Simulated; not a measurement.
Reactions of CH$_{7}$ClOSi$_{2}$, SMILES `CO[SiH2][SiH2]Cl`.

Program: an electronic-structure code. Geometries: PBE0-D4/def2-TZVP. ΔE: electronic, gas phase. CCSD(T)/CBS adds triple-zeta CCSD(T) − MP2 to the extrapolated MP2 energy (def2 sets, frozen cores). This one scheme is used for every species. Functionals use def2-TZVPP. def2 core potentials past Kr. For Br, Ge, I, Se outer-core shells are correlated without core-valence functions, which leaves a few kJ/mol of doubt a bond. Scalar relativity is left out up to krypton. Each species was taken in one conformer, which may not be the lowest.

| reaction | ωB97M-V (kcal/mol) | PBE0-D4 (kcal/mol) |
| --- | --- | --- |
| `CO[SiH2][SiH2]Cl` + `C[NH][GeH]([F])[Cl]` → `CO[SiH2][SiH2]F` + `C[NH][GeH]([Cl])[Cl]` | -8.4 | -8.2 |
| `CO[SiH2][SiH2]Cl` + `N[Si](F)(F)Cl` → `F[Si](F)(Cl)N[SiH2]Cl` + `CO[SiH3]` | -18.3 | -14.3 |
| `CO[SiH2][SiH2]Cl` + `ClCI` → `CO[SiH2]Cl` + `Cl[SiH2]CI` | -49.1 | -45.0 |
| `CO[SiH2][SiH2]Cl` + `OB(F)N[SiH3]` → `CO[SiH2]B(O)F` + `[SiH3]N[SiH2]Cl` | 10.2 | 12.2 |
| `CO[SiH2][SiH2]Cl` + `[SiH3]C[SiH](Cl)Cl` → `Cl[SiH2][SiH](Cl)Cl` + `CO[SiH2]C[SiH3]` | 1.3 | 1.0 |
| `CO[SiH2][SiH2]Cl` + H₂Se → `CO[SiH2][SeH]` + `[SiH3]Cl` | -17.7 | -15.4 |
| `CO[SiH2][SiH2]Cl` + `C=[CH][AlH2]` → `C=[CH][AlH][SiH2]Cl` + `CO[SiH3]` | -2.0 | -2.7 |
| `CO[SiH2][SiH2]Cl` + `N[SiH2]F` → `F[SiH2]N[SiH2]Cl` + `CO[SiH3]` | -18.2 | -14.3 |
| `CO[SiH2][SiH2]Cl` + HBr → `CO[SiH2]Br` + `[SiH3]Cl` | -28.3 | -25.1 |
| `CO[SiH2][SiH2]Cl` → `[SiH3]O[SiH2]CCl` | -11.8 | -7.4 |

Task: Give the CCSD(T)/CBS values in the same order. (Estimate.)

Result: The calculation gave: -8.7, -17.4, -48.3, 10.5, 1.2, -17.5, -2.7, -17.6, -27.7, -11.7 kcal/mol.

Largest T1 diagnostic: 0.013, for `CO[SiH2]B(O)F`.

Wall times of runs on species here (2 to 15 atoms): PBE0-D4/def2-TZVPP single point (26 runs), 0.5 to 8.5 s each on 2 to 4 threads, plus one NVIDIA H100 GPU for 2 of the runs; PBE0-D4/def2-TZVP vibrational analysis (21 runs), 3.5 s to 6 min each on 2 to 4 threads, plus one NVIDIA H100 GPU for 2 of the runs. They ran on various AMD EPYC, Arm Neoverse and Intel Xeon processors (where recorded). Some hosts and some GPUs were shared with other jobs. The program was a development build.
